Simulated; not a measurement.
Results of a calculation; reference values are marked as such.
Code: a radial shooting solver on a logarithmic mesh with Libxc functionals. Model: Dirac Kohn-Sham, PBE, spin-unpolarised, spherical densities, finite nucleus; open shells are shared between the two j in proportion to 2j + 1; Fermi nuclear charge, rms radius of each element as measured or else 0.836 A^(1/3) + 0.57 fm. Each species is in its NIST ground configuration. Rank Se, Po, O, Te, S by mean radius of the outermost orbital (bohr), largest first.

Answer. Po 2.95, Te 2.72, Se 2.32, S 2.07, O 1.27.

Timing: 10 timed runs behind this took 0.05 to 0.19 s of wall time each (median 0.11 s), on one thread (processor not recorded).
